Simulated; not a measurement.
Problem. The mean radii <r> (bohr) of the occupied orbitals of an atom or ion are listed with their occupations. Method: scalar-relativistic Kohn-Sham, LB94 model potential, spin-polarised, spherical densities, finite nucleus; Fermi nuclear charge, rms radius of each element as measured or else 0.836 A^(1/3) + 0.57 fm; computed with a radial shooting solver on a logarithmic mesh with Libxc functionals.

| orbital | occ. | <r> |
|---|---|---|
| 1s down | 1 | 0.01342 |
| 1s up | 1 | 0.01342 |
| 2s up | 1 | 0.05629 |
| 2s down | 1 | 0.05628 |
| 2p up | 3 | 0.05257 |
| 2p down | 3 | 0.05256 |
| 3s up | 1 | 0.1440 |
| 3s down | 1 | 0.1441 |
| 3p up | 3 | 0.1477 |
| 3p down | 3 | 0.1478 |
| 3d up | 5 | 0.1340 |
| 3d down | 5 | 0.1341 |
| 4s up | 1 | 0.2921 |
| 4s down | 1 | 0.2916 |
| 4p up | 3 | 0.3071 |
| 4p down | 3 | 0.3067 |
| 4d up | 5 | 0.3054 |

Name the element and its charge. Open shells, if any, are filled with parallel spins first.

Solution. Z = 93, neptunium, charge +52: Np52+ in [Kr] 4d5. The 1s radius gives Z: for a bare nucleus <r> = (2 gamma + 1)/(2Z) with gamma = sqrt(1 - (Z/c)^2), 0.01327 bohr for Z = 93, and screening makes it slightly larger (0.01342 here). The occupations add up to 41, and the charge is Z minus that.

Timing: the run behind this needed 0.36 s on one thread (processor not recorded).
